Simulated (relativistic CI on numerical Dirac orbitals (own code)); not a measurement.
# Electric-dipole transitions in Mc97+

Computed by Dirac-Coulomb-Breit CI, orbitals from a KLI potential per configuration, a model potential for QED, unscaled Slater integrals (own radial code, finite nucleus).

CI space (outside the closed core [Ne]): 3s²3p⁶, 3s²3p⁵3d, 3s3p⁶3d, 3s²3p⁵4s, 3s²3p⁵4p, 3s²3p⁵4d, 3s²3p⁵4f, 3s3p⁶4s, 3p⁶3d², 3p⁵3d³, 3p⁵3d²4s, 3p⁵3d²4p, 3p⁵3d²4d, 3p⁵3d²4f. Double excitations out of closed p, d and f shells are left out; levels of such configurations are missing from the list, as are those of other unlisted configurations, and high levels can miss mixing partners.

```csv
λ vac (Å),Lower,Upper,A (s⁻¹),E lower (10³ cm⁻¹),E upper (10³ cm⁻¹)
1.5663,3s²3p⁶ ¹S0 [1],3s²3p⁵4d ¹P°1 [32],1.42e+15,0.0,63845.7
1.6211,3s²3p⁵3d ³F°2 [10],3s²3p⁵4f ³G3 [135],1.47e+15,31136.0,92823.8
1.6245,3s²3p⁵3d ³P°0 [2],3s²3p⁵4f ³D1 [34],7.48e+14,3451.3,65010.1
1.6250,3s²3p⁵3d ³F°3 [4],3s²3p⁵4f ³F3 [37],2.95e+14,3633.0,65169.7
1.6260,3s²3p⁵3d ³P°1 [3],3s²3p⁵4f ³D2 [36],9.10e+14,3630.3,65129.1
1.6270,3s²3p⁵3d ³D°2 [5],3s²3p⁵4f ³F3 [37],1.17e+15,3708.5,65169.7
1.6271,3s²3p⁵3d ³F°3 [4],3s²3p⁵4f ³G4 [35],1.46e+15,3633.0,65090.4
1.6281,3s²3p⁵3d ³D°2 [5],3s²3p⁵4f ³D2 [36],5.17e+14,3708.5,65129.1
1.6292,3s²3p⁵3d ³P°1 [3],3s²3p⁵4f ³D1 [34],7.02e+14,3630.3,65010.1
1.6338,3s²3p⁵3d ³D°1 [11],3s²3p⁵4f ³F2 [136],1.30e+15,31714.2,92920.2
1.7355,3s²3p⁵3d ³P°2 [14],3s²3p⁵4f ³D3 [137],1.39e+15,35996.3,93618.1
1.7369,3s²3p⁵3d ³F°3 [15],3s²3p⁵4f ³G4 [138],1.45e+15,36061.0,93634.9
1.7395,3s²3p⁵3d ³F°4 [6],3s²3p⁵4f ³G5 [38],1.45e+15,8338.1,65824.4
1.7399,3s²3p⁵3d ¹D°2 [7],3s²3p⁵4f ¹F3 [39],1.20e+15,8430.1,65905.0
1.7425,3s²3p⁵3d ³D°3 [8],3s²3p⁵4f ³F4 [40],1.29e+15,8580.6,65970.8
1.7536,3s²3p⁵3d ¹P°1 [9],3s²3p⁵4f ¹D2 [41],1.16e+15,8994.9,66018.9
2.0756,3s²3p⁶ ¹S0 [1],3s²3p⁵4s ¹P°1 [19],3.47e+14,0.0,48179.2
3.1532,3s²3p⁶ ¹S0 [1],3s²3p⁵3d ³D°1 [11],2.39e+14,0.0,31714.2
3.2030,3s²3p⁵3d ¹D°2 [7],3s3p⁶3d ¹D2 [17],1.59e+14,8430.1,39650.9
3.2132,3s²3p⁵4s ³P°2 [18],3s3p⁶4s ³S1 [79],3.51e+14,48113.2,79234.5
3.2153,3s²3p⁵3d ³F°3 [4],3s3p⁶3d ³D2 [13],2.87e+14,3633.0,34734.5
3.2170,3s²3p⁵3d ³F°4 [6],3s3p⁶3d ³D3 [16],2.63e+14,8338.1,39422.6
3.2185,3s²3p⁵3d ³D°3 [8],3s3p⁶3d ¹D2 [17],1.27e+14,8580.6,39650.9
3.2231,3s²3p⁵3d ³D°2 [5],3s3p⁶3d ³D2 [13],1.00e+14,3708.5,34734.5
3.2269,3s²3p⁵3d ³P°1 [3],3s3p⁶3d ³D1 [12],1.66e+14,3630.3,34619.9
3.2350,3s²3p⁵3d ³D°2 [5],3s3p⁶3d ³D1 [12],1.68e+14,3708.5,34619.9
3.2423,3s²3p⁵3d ³D°3 [8],3s3p⁶3d ³D3 [16],1.10e+14,8580.6,39422.6
8.0629,3s²3p⁵4p ³D2 [21],3s²3p⁵4d ³F°3 [27],4.37e+13,49463.0,61865.5
8.2775,3s²3p⁵4s ³P°2 [18],3s²3p⁵4p ³D3 [22],4.33e+13,48113.2,60194.1
11.117,3s²3p⁶ ¹S0 [1],3s²3p⁵3d ¹P°1 [9],1.07e+13,0.0,8994.9
```

Terms are leading LS components. Brackets give the number of a level in order of energy, since labels repeat. The list gives strong lines, with weight on those to low levels, without lines whose two gauges differ by over a factor of 2.5, among the lowest 200 of 1380 levels, so that lines to higher ones, which can be the strongest, are missing. Levels whose partners in the same complex of configurations lie outside the list can be far off, and so can their lines. Rates are taken at the computed energies, electric ones in the length gauge.

At this charge energies of transitions that change n are usually good to better than 1 %, and those within a shell (Δn = 0) to a few per cent.

LS names give the leading component of a level, which can be under half, so a name can repeat, a term be missing and a line seem to break the LS rules.

Cost: the run behind this took 1.3 s of wall time on one thread of Arm Neoverse V1. The host was shared with other jobs.
